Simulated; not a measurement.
All-electron atom: Br+ in [Ar] 3d10 4s2 4p4 (the NIST ground configuration).

All-electron calculation, Dirac Kohn-Sham, PBE, spin-unpolarised, spherical densities, point nucleus; open shells fill j = l - 1/2 first. Program: a radial shooting solver on a logarithmic mesh with Libxc functionals.

Energy parts (eV):
| part | energy |
|---|---|
| total | -70916.776 |
| kinetic | 72721.921 |
| electron-nucleus | -170922.505 |
| Hartree | 29783.873 |
| exchange-correlation | -2500.066 |

Orbitals (lengths in bohr, moments of r in powers of bohr):
orbital  occ.  eigenvalue (eV)       <r^4>     <r^2>   <1/r>
1s1/2       2        -13324.71  0.00001560  0.002461   35.66
2s1/2       2        -1743.425    0.003099   0.04230   7.956
2p1/2       2        -1571.056    0.002134   0.03252   7.922
2p3/2       4        -1523.551    0.002308   0.03396   7.662
3s1/2       2        -249.0786      0.1944    0.3497   2.606
3p1/2       2        -189.1498      0.2242    0.3635   2.488
3p3/2       4        -182.3141      0.2413    0.3772   2.426
3d3/2       4         -78.4261      0.3998    0.4282   2.163
3d5/2       6         -77.3401      0.4110    0.4341   2.147
4s1/2       2         -30.3246       14.73     3.050  0.8133
4p1/2       2         -17.8017       32.05     4.355  0.6786
4p3/2       2         -17.2332       34.57     4.523  0.6642

The highest occupied level is 4p3/2 at -17.233 eV. The density falls to 0.001 e/bohr^3 at r = 3.82 bohr. Summed over all electrons, <r^2> = 31.40 bohr^2, which gives a Langevin (diamagnetic) susceptibility term of -24.9 x 10^-6 cm^3/mol.

Time and hardware: the calculation behind this took 0.15 s (wall time) on one thread (processor not recorded).
